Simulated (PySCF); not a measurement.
C2H6Al2Cl4, charge +1, doublet, at a GFN2-xTB geometry of the parent state (such geometries of metal compounds can be far from the true shape) (a state made from the parent by changing its charge; the spin is typed, not shown lowest); DF-CAMB3LYP/def2-SVP (PySCF).

The PySCF input:
```python
from pyscf import gto, scf, dft

mol = gto.M(
    atom='''
Al    1.28354974   -0.00405151   -0.04293520
Al   -1.28327650    0.00430630   -0.05042458
C     0.00687997    1.75758629   -0.39657645
H     0.87197614    2.30426671    0.01970951
H    -0.85705231    2.30989658    0.01466463
H     0.01070645    1.96950739   -1.47152813
Cl    1.90567531   -0.01135752    1.88696771
Cl    2.56716234   -0.00392659   -1.61095405
C    -0.00453054   -1.75539543   -0.40619720
H    -0.87203976   -2.30432603    0.00202799
H     0.85698869   -2.30995590    0.00707288
H    -0.00206167   -1.96144605   -1.48229355
Cl   -1.91668763    0.00108843    1.87581498
Cl   -2.55768920    0.01276038   -1.62590713
''',
    basis='def2-svp',
    charge=1,
    spin=1,
    verbose=4,
)

mf = dft.UKS(mol)
mf.xc = 'camb3lyp'
mf = mf.density_fit(auxbasis='def2-universal-jkfit')
mf.kernel()
```

It wrote (shortened):

```
PySCF version 2.14.0

[INPUT] verbose = 4
[INPUT] num. atoms = 14
[INPUT] num. electrons = 111
[INPUT] charge = 1
[INPUT] spin (= nelec alpha-beta = 2S) = 1
[INPUT] symmetry False subgroup None
[INPUT] Mole.unit = angstrom
[INPUT] Symbol           X                Y                Z      unit          X                Y                Z       unit  Magmom
[INPUT]  1 Al     1.283549740000  -0.004051510000  -0.042935200000 AA    2.425557475857  -0.007656244291  -0.081135769103 Bohr   0.0
[INPUT]  2 Al    -1.283276500000   0.004306300000  -0.050424580000 AA   -2.425041127090   0.008137727610  -0.095288646146 Bohr   0.0
[INPUT]  3 C      0.006879970000   1.757586290000  -0.396576450000 AA    0.013001259045   3.321356728390  -0.749420877952 Bohr   0.0
[INPUT]  4 H      0.871976140000   2.304266710000   0.019709510000 AA    1.647796091755   4.354432999853   0.037245575949 Bohr   0.0
[INPUT]  5 H     -0.857052310000   2.309896580000   0.014664630000 AA   -1.619594140326   4.365071912269   0.027712134418 Bohr   0.0
[INPUT]  6 H      0.010706450000   1.969507390000  -1.471528130000 AA    0.020232258266   3.721829567407  -2.780785150293 Bohr   0.0
[INPUT]  7 Cl     1.905675310000  -0.011357520000   1.886967710000 AA    3.601204418246  -0.021462602254   3.565852177798 Bohr   0.0
[INPUT]  8 Cl     2.567162340000  -0.003926590000  -1.610954050000 AA    4.851233739898  -0.007420179703  -3.044261953759 Bohr   0.0
[INPUT]  9 C     -0.004530540000  -1.755395430000  -0.406197200000 AA   -0.008561479796  -3.317216603013  -0.767601460565 Bohr   0.0
[INPUT] 10 H     -0.872039760000  -2.304326030000   0.002027990000 AA   -1.647916316131  -4.354545098406   0.003832345683 Bohr   0.0
[INPUT] 11 H      0.856988690000  -2.309955900000   0.007072880000 AA    1.619473915950  -4.365184010823   0.013365806112 Bohr   0.0
[INPUT] 12 H     -0.002061670000  -1.961446050000  -1.482293550000 AA   -0.003895991659  -3.706595842610  -2.801128845709 Bohr   0.0
[INPUT] 13 Cl    -1.916687630000   0.001088430000   1.875814980000 AA   -3.622014687042   0.002056834606   3.544776572556 Bohr   0.0
[INPUT] 14 Cl    -2.557689200000   0.012760380000  -1.625907130000 AA   -4.833332099758   0.024113623445  -3.072519179678 Bohr   0.0

nuclear repulsion = 915.74123631434
number of shells = 78
number of NR pGTOs = 306
number of NR cGTOs = 166
basis = def2-svp
ecp = {}

******** <class 'pyscf.df.df_jk.DFUKS'> ********
method = DFUKS
initial guess = minao
damping factor = 0
level_shift factor = 0
DIIS = <class 'pyscf.scf.diis.CDIIS'>
diis_start_cycle = 1
diis_space = 8
diis_damp = 0
SCF conv_tol = 1e-09
SCF conv_tol_grad = None
SCF max_cycles = 50
direct_scf = False
number electrons alpha = 56  beta = 55
XC library pyscf.dft.libxc version 7.1.2
    S. Lehtola, C. Steigemann, M. J. T. Oliveira, and M. A. L. Marques,  SoftwareX 7, 1–5 (2018)
XC functionals = camb3lyp
    T. Yanai, D. P. Tew, and N. C. Handy,  Chem. Phys. Lett. 393, 51 (2004)
radial grids:
    Treutler-Ahlrichs [JCP 102, 346 (1995); DOI:10.1063/1.469408] (M4) radial grids

becke partition: Becke, JCP 88, 2547 (1988); DOI:10.1063/1.454033
pruning grids: <function nwchem_prune>
grids dens level: 3
symmetrized grids: False
atomic radii adjust function: <function treutler_atomic_radii_adjust>
small_rho_cutoff = 0
Set gradient conv threshold to 3.16228e-05
tot grids = 200968
******** <class 'pyscf.df.df.DF'> ********
auxbasis = def2-universal-jkfit
Create RSH-DF object <pyscf.df.df.DF object> for omega=0.33
******** <class 'pyscf.df.df.DF'> ********
auxbasis = auxmol.basis = def2-universal-jkfit
init E= -2405.73201688235

cycle= 1 E= -2404.45817915629  delta_E= 1.27  |g|= 0.454  |ddm|= 2.67
cycle= 2 E= -2404.39828440135  delta_E= 0.0599  |g|= 0.605  |ddm|= 1.52
cycle= 3 E= -2404.60997358782  delta_E= -0.212  |g|= 0.0505  |ddm|= 0.811
cycle= 4 E= -2404.61140479404  delta_E= -0.00143  |g|= 0.0264  |ddm|= 0.0933
cycle= 5 E= -2404.61184687405  delta_E= -0.000442  |g|= 0.00356  |ddm|= 0.0335
cycle= 6 E= -2404.61187676494  delta_E= -2.99e-05  |g|= 0.00181  |ddm|= 0.0108
cycle= 7 E= -2404.61188340444  delta_E= -6.64e-06  |g|= 0.000939  |ddm|= 0.00555
cycle= 8 E= -2404.61188500672  delta_E= -1.6e-06  |g|= 0.000505  |ddm|= 0.00251
cycle= 9 E= -2404.61188557856  delta_E= -5.72e-07  |g|= 0.000311  |ddm|= 0.00143
cycle= 10 E= -2404.61188595675  delta_E= -3.78e-07  |g|= 0.000158  |ddm|= 0.00155
cycle= 11 E= -2404.61188609531  delta_E= -1.39e-07  |g|= 5.15e-05  |ddm|= 0.00129
cycle= 12 E= -2404.61188611181  delta_E= -1.65e-08  |g|= 2.66e-05  |ddm|= 0.000443
cycle= 13 E= -2404.61188611714  delta_E= -5.33e-09  |g|= 1.41e-05  |ddm|= 0.000235
cycle= 14 E= -2404.61188611889  delta_E= -1.75e-09  |g|= 1.04e-05  |ddm|= 0.000122
cycle= 15 E= -2404.61188611983  delta_E= -9.48e-10  |g|= 5.52e-06  |ddm|= 0.000108
Extra cycle  E= -2404.61188611999  delta_E= -1.55e-10  |g|= 3.45e-06  |ddm|= 2.68e-05
converged SCF energy = -2404.61188611999  <S^2> = 0.76336905  2S+1 = 2.0133247
```
